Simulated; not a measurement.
The numbers below are computed, except where a source is named.
The argon ion Ar4+, 14 electrons, occupied as [Ne] 3s2 3p1.5 3d0.5 (fractional occupations, a model configuration).

Level of theory: Dirac Kohn-Sham, XLYP, spin-unpolarised, spherical densities, finite nucleus; open shells are shared between the two j in proportion to 2j + 1; Fermi nuclear charge, rms radius 3.4274 fm (a radial shooting solver on a logarithmic mesh with Libxc functionals).

Energy parts (hartree):
| part | energy |
|---|---|
| total | -523.85278 |
| kinetic | 527.16419 |
| electron-nucleus | -1215.81844 |
| Hartree | 193.99257 |
| exchange-correlation | -29.19110 |

Orbitals (lengths in bohr, moments of r in powers of bohr; <r^-3> diverges for s and p1/2; r(max) is where P^2 peaks):
1s1/2: occ. 2; eigenvalue (hartree) -117.4273; r(max) 0.05604
2s1/2: occ. 2; eigenvalue (hartree) -13.44681; r(max) 0.3379
2p1/2: occ. 2; eigenvalue (hartree) -11.05861; r(max) 0.2783
2p3/2: occ. 4; eigenvalue (hartree) -10.97538; <r^-3> 126.8; r(max) 0.2802
3s1/2: occ. 2; eigenvalue (hartree) -3.00974; r(max) 1.110
3p1/2: occ. 0.5; eigenvalue (hartree) -2.42540; r(max) 1.158
3p3/2: occ. 1; eigenvalue (hartree) -2.41508; <r^-3> 15.80; r(max) 1.163
3d3/2: occ. 0.2; eigenvalue (hartree) -1.57182; <r^-3> 1.232; r(max) 1.207
3d5/2: occ. 0.3; eigenvalue (hartree) -1.57100; <r^-3> 1.225; r(max) 1.208
4s1/2: occ. 0; eigenvalue (hartree) -1.17708; r(max) 2.713
4p1/2: occ. 0; eigenvalue (hartree) -1.00037; r(max) 2.945
4p3/2: occ. 0; eigenvalue (hartree) -0.99768; <r^-3> 4.102; r(max) 2.952

The highest occupied level is 3d5/2 at -42.749 eV. Summed over all electrons, <r^2> = 9.480 bohr^2, which gives a Langevin (diamagnetic) susceptibility term of -7.51 x 10^-6 cm^3/mol. The electron density at the nucleus is 4354 e/bohr^3. The density falls to 0.001 e/bohr^3 at r = 2.87 bohr.

Cost: the calculation behind this needed 0.18 s on one thread (processor not recorded).
